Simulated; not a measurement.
cis-[Cr(CN)2(en)2]+ (C6H16CrN6⁺). The state is a quartet with charge 1. Geometry r2SCAN-D4/def2-SVP, basis def2-TZVP.

```csv
run,HOMO (eV),LUMO (eV)
A,-9.43,-6.85
B,-9.48,-6.99
C,-12.90,-4.12
D,-13.04,-4.47
E,-10.08,-6.54
F,-11.58,-5.47
```

Single mean-field runs in def2-TZVP are fitted with def2-universal-jkfit.

HOMO and LUMO are taken over both spins.

**Question.** The runs used BHLYP, CAM-B3LYP, PBE, PBE0, r2SCAN, revPBE. Estimate which is which.

**Answer.** A revPBE (0 % exact exchange); B PBE (0 % exact exchange); C BHLYP (50 % exact exchange); D CAM-B3LYP (range-separated); E r2SCAN (0 % exact exchange); F PBE0 (25 % exact exchange). Exact exchange lowers occupied and raises empty levels; among semilocal functionals meta-GGAs tend to open the gap a little, and such runs are hard to tell apart. The gap grows from 2.48 eV (PBE) to 8.78 eV (BHLYP).

Run times: 6 timed runs behind this (inputs of 29 atoms) took 11 to 18 s of wall time each (median 17 s), on one NVIDIA H100 GPU, with 2 threads of AMD EPYC 7R13. The hosts and some GPUs were shared with other jobs. The program was a development build.
